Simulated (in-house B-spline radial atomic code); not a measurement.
Settings and results of a run for neutral lutetium. Level of theory: scalar-relativistic (X2C) r2SCAN0, spin-polarised, spherical fractional occupations, Fermi nucleus of rms radius 5.37 fm; calculated with an all-electron radial atomic-structure program (B-spline basis).

Command:
```bash
python run_scf.py task.json out
```
Settings (nuclear radius in fm, mass in u):
```
Z                71
configuration    [Xe] 4f14 5d1 6s2
hamiltonian      x2c
method           r2scan0
spin_polarised   True
nucleus          fermi
rms_radius       5.37
atomic_mass      174.94078
speed_of_light   137.035999084
```

Output (hartree, bohr):
```
 radial grid: 77 intervals, B-splines of order 8, outer radius 50 bohr

 iter        energy (Eh)    residual
    1      -14563.335430    1.72e-01
    2      -14563.349868    1.44e-02
    3      -14563.353911    9.06e-03
    4      -14563.355333    5.12e-03
    5      -14563.352030    1.14e-02
    6      -14563.356166    2.31e-04
    7      -14563.356167    5.10e-05
    8      -14563.356167    1.47e-05
    9      -14563.356167    2.94e-06
   10      -14563.356167    6.06e-07

 total energy                    -14563.35617
 kinetic                           16239.7523
 electron-nucleus                 -36233.9189
 Hartree                            5735.8728
 exact exchange                      -74.9907
 exchange-correlation               -230.0716

 orbital      occ     eigenvalue          <r>       <r^2>       <1/r>       r_max
 1s up      1.000     -2324.5298    0.0185447 0.000480201     89.5273     0.01122
 1s down    1.000     -2324.5299    0.0185447 0.000480201     89.5273     0.01122
 2s up      1.000      -397.5634    0.0810491  0.00783031     20.8534     0.06912
 2s down    1.000      -397.5623    0.0810491   0.0078303     20.8534     0.06912
 2p up      3.000      -350.6031    0.0724088  0.00642135     17.7662     0.05606
 2p down    3.000      -350.6023    0.0724087  0.00642133     17.7662     0.05606
 3s up      1.000       -90.9091     0.211832   0.0514485     7.51873      0.1957
 3s down    1.000       -90.9096     0.211832   0.0514486      7.5187      0.1957
 3p up      3.000       -76.6287     0.211414   0.0519348     6.68597      0.1928
 3p down    3.000       -76.6291     0.211414   0.0519348     6.68595      0.1928
 3d up      5.000       -58.9902     0.192463   0.0434571     6.24046      0.1575
 3d down    5.000       -58.9900     0.192465   0.0434581     6.24039      0.1575
 4s up      1.000       -18.5172     0.478329    0.258471     3.09392      0.4468
 4s down    1.000       -18.5173     0.478339    0.258482     3.09383      0.4468
 4p up      3.000       -13.7727     0.507234    0.292928     2.75491       0.467
 4p down    3.000       -13.7729     0.507242    0.292934     2.75483       0.467
 4d up      5.000        -7.4256     0.548441    0.349337     2.41818      0.4819
 4d down    5.000        -7.4255     0.548434    0.349313     2.41814      0.4819
 5s up      1.000        -2.4255      1.18035     1.56974     1.13808       1.049
 5s down    1.000        -2.4152      1.17723     1.56062     1.14124       1.048
 5p up      3.000        -1.2926      1.39655     2.22358    0.936081       1.198
 5p down    3.000        -1.2745      1.38903     2.19779    0.941218       1.195
 4f up      7.000        -0.4943     0.718177    0.682341     1.83201      0.4709
 4f down    7.000        -0.4924     0.714547    0.672521     1.83641      0.4707
 5d up      1.000        -0.0519      3.05438     12.1216    0.455115       1.871
 6s up      1.000        -0.2065      3.64828     15.1329    0.344351       3.085
 6s down    1.000        -0.1892       3.7587     16.0928     0.33286       3.147

 Slater integrals (Eh)
   F0(5d up,5d up)               0.305158
   F2(5d up,5d up)               0.141570
   F4(5d up,5d up)               0.088657
   F0(5d up,6s up)               0.266062
   G2(5d up,6s up)               0.100789
   F0(5d up,6s down)             0.261051
   F0(6s up,6s up)               0.247467
   F0(6s up,6s down)             0.243810
   F0(6s down,6s down)           0.240325
```


Caution: exact exchange at fractional occupations of open shells leaves self-interaction of up to several eV.

One-electron X2C: radii and densities carry no picture-change correction, so inner-shell <1/r> comes out high (for 1s by about 2 % at Z = 33, 5 % at 54, 10 % at 75, 30 % at 118) and <r> low.

Cost: the calculation behind this took 0.72 s (wall time) on one thread (processor not recorded).
